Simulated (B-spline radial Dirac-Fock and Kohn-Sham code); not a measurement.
Energy-loss ionisation edge M3 of Og

System: the free oganesson atom, [Rn] 5f14 6d10 7s2 7p6 (predicted ground configuration). The computed values come from a B-spline atomic structure program: the first Born approximation with generalised oscillator strengths from a Dirac-Hartree-Slater potential (longitudinal and transverse terms; continuum final states only, so no white lines or fine structure). The edge is taken at 8565.1 eV (orbital energy of the model).

The run's input, task.json:

```json
{"items": [{
  "Z": 118,
  "q": 0,
  "cfg": [[1, 0, 2], [2, 0, 2], [2, 1, 6], [3, 0, 2], [3, 1, 6], [3, 2, 10], [4, 0, 2], [4, 1, 6], [4, 2, 10], [4, 3, 14], [5, 0, 2], [5, 1, 6], [5, 2, 10], [5, 3, 14], [6, 0, 2], [6, 1, 6], [6, 2, 10], [7, 0, 2], [7, 1, 6]],
  "A": 295,
  "rrms": 6.1352,
  "do": "eels",
  "beams": [[60, 10], [60, 50], [60, 100], [80, 5], [80, 10], [100, 5], [100, 20], [100, 50], [100, 100], [120, 20], [120, 100], [200, 10], [200, 20], [300, 100]]
}]}
```

Run with: `python xray2_run.py task.json out`

Generalised oscillator strength df/dE of the whole subshell in 10⁻³ per eV, against momentum transfer:

```
q (1/a₀)  3 eV above  10 eV above  50 eV above  80 eV above
  0.0400       0.301        0.322        0.312        0.310
  0.0695       0.301        0.322        0.312        0.310
   0.121       0.301        0.322        0.312        0.310
   0.210       0.301        0.322        0.312        0.310
   0.365       0.301        0.322        0.312        0.310
   0.634       0.301        0.323        0.312        0.310
    1.10       0.300        0.324        0.313        0.311
    1.91       0.299        0.328        0.314        0.312
    3.33       0.294        0.340        0.318        0.315
    5.78       0.280        0.374        0.333        0.325
    10.0       0.238        0.452        0.381        0.352
    17.5       0.143        0.469        0.373        0.325
    30.3      0.0354        0.153        0.110       0.0977
```

As q goes to zero the values tend to the optical oscillator strength. At 80 eV above the edge the largest value on this grid is at q = 10.0 per a₀; a free electron at rest would take up the loss of 8645 eV at q = 25.2 per a₀, where the Bethe ridge forms once the loss is well above the edge energy.
